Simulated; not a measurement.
`B[SiH]1C[SiH2][SiH2]1` + NH₃ → `N[SiH]1C[SiH2][SiH2]1` + BH₃  (cleavage of the Si–B bond)

Calculated with an electronic-structure code (gas phase, PBE0-D4/def2-TZVP geometries, no zero-point term in ΔE). CCSD(T)/CBS adds triple-zeta CCSD(T) − MP2 to the extrapolated MP2 energy (def2 sets, frozen cores). This one scheme is used for every species. Each species was taken in one conformer, which may not be the lowest.

```json
{"species": "`B[SiH]1C[SiH2][SiH2]1`", "HF/def2-QZVPP energy (Eh)": "-934.61279"}
{"species": "NH₃", "HF/def2-QZVPP energy (Eh)": "-56.22439"}
{"species": "`N[SiH]1C[SiH2][SiH2]1`", "HF/def2-QZVPP energy (Eh)": "-964.47756"}
{"species": "BH₃", "HF/def2-QZVPP energy (Eh)": "-26.40232"}
```

Question: Work out ΔE.

Answer: ΔE = (-964.47756) + (-26.40232) − (-934.61279) − (-56.22439) = -0.04270 Eh = -1.16 eV. CCSD(T)/CBS gives -0.30 eV.

Largest T1 diagnostic among the species: 0.014.

From PBE to PBE0 (25 % exact exchange), in def2-TZVPP and without D4, ΔE moves by −0.19 eV. The D4 term adds +0.04 eV with B3LYP and +0.02 eV with PBE0; it sums over pairs of atoms, weighted by their polarisabilities, and B3LYP, whose exchange is more repulsive, gets the larger term.

B3LYP here is the variant with VWN-RPA as its local correlation; programs differ in this.

Wall-clock times of runs on species here (4 to 14 atoms): PBE0-D4/def2-TZVPP single point (4 runs), 0.45 to 4.3 s each; CCSD(T)/def2-TZVPP single point (4 runs), 0.85 s to 12 min each. They ran on 2 to 4 threads of various AMD EPYC, Arm Neoverse and Intel Xeon processors (where recorded). Some hosts were shared, so the times are rough. The program was a development build.
